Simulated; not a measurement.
Basis sets compared for nido-B6H10 (Et for H, site c on B) (C₂H₁₄B₆). Charge 0, multiplicity 1. Geometry r2SCAN-D4/def2-SVP. The program on 4 threads of Arm Neoverse V2 on a shared host; times are rough, and most runs start from earlier orbitals.

```xyz
22

B     0.148    1.364    0.479
B     1.435    1.743   -0.620
B     0.583   -0.934   -1.013
B     1.781    0.276   -1.604
B     1.426    0.137    0.103
B    -0.352   -0.207    0.288
C    -1.146   -1.158    1.277
C    -2.648   -0.856    1.333
H     0.057    2.105    1.421
H     2.189    2.674   -0.575
H     0.680   -2.106   -1.248
H     2.801    0.032   -2.182
H     2.255   -0.237    0.887
H    -0.707   -1.002    2.281
H    -0.986   -2.226    1.044
H    -3.172   -1.499    2.058
H    -2.832    0.193    1.616
H    -3.128   -1.014    0.352
H     0.119    2.062   -0.662
H     1.361    1.458   -1.980
H     0.796   -0.331   -2.233
H    -0.661   -0.474   -1.022
```

Binding counts from free atoms (B doublet, C triplet, H doublet) in the same basis, without a counterpoise term.

| level | functions | energy (Eh) | HOMO (eV) | LUMO (eV) | binding per atom (eV) | wall time |
| --- | --- | --- | --- | --- | --- | --- |
| PBE-D4/def2-SVP | 182 | -233.2121 | -6.05 | -1.88 | 4.01 | 2.1 s |
| PBE0-D4/def2-SVP | 182 | -233.2848 | -7.13 | -1.00 | 3.99 | 2.9 s |

Estimate the rows for PBE-D4/def2-TZVP (with forces), PBE0-D4/def2-TZVP.


```csv
level,functions,energy (Eh),HOMO (eV),LUMO (eV),binding per atom (eV),wall time
PBE-D4/def2-TZVP (with forces),332,-233.4577,-6.13,-1.95,3.97,5.5 s
PBE0-D4/def2-TZVP,332,-233.5217,-7.16,-1.05,3.94,7.5 s
```
